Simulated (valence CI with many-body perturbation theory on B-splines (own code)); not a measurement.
## Questions on Cm82+

Level of theory: relativistic CI+MBPT: four valence electrons over a frozen Dirac-Fock core [Ne], radial functions for each j: 11 s, 11 p, 9 d, 7 f, 5 g, 2 h, 1 i, with the one-electron correlation potential Σ1 (screened to all orders), the two-electron term Σ2, the three-electron term Σ3, Breit, model QED; selected single and double excitations, second order for the rest (own B-spline code, finite nucleus).

The last digits are not significant, and no measured levels were compared; by estimate large intervals hold to a few tenths of a per cent, small ones and those within an open d or f shell to about a per cent.

Levels are named by their leading jj configuration (3d3/2^4 stands for four electrons in 3d with j = 3/2), which in mixed levels can hold well under half, so a name can repeat and another be missing.

Rates and lifetimes use the calculated energies. Strong lines usually hold to 10 to 20 %, long lifetimes can be off by a factor of two.

(1) What is the ground level?

(2) Where does the other parity begin?

(3) What are the static dipole polarisabilities of the lowest levels?

(4) How well does LS coupling describe the low levels?

(5) Name the longest-lived excited levels whose lifetime is computed, and their main decay.

(6) What is the ionisation energy?

## Answers

(1) (3s^2 3p1/2^2) J=0, composition 68 % 3s2 3p2 3P + 32 % 3s2 3p2 1S.

(2) At (3s 3p1/2^2 3p3/2) J=2, 12482 × 10³ cm⁻¹.

(3) (3s^2 3p1/2^2) J=0 0.000453 bohr³, of which the core gives 1.31e-05.

(4) Among the lowest 20 levels the leading LS term, summed over configurations, holds 58 % on average. For single configurations the figures are 54 % in LS and 92 % in jj coupling. Terms mix most in the J = 2 level at 17525 × 10³ cm⁻¹, where the leading one holds 26 %.

(5) (3s^2 3p1/2 3p3/2) J=2 at 10448 × 10³ cm⁻¹ lives 1.34 ns, mostly by E2 to (3s^2 3p1/2^2) J=0.

(6) 12744 eV; NIST lists 12740 ± 170 eV (theoretical).

Cost: the run behind this took 3.8 min (wall time) on one thread of Arm Neoverse V1. The host was shared, so the time is rough.
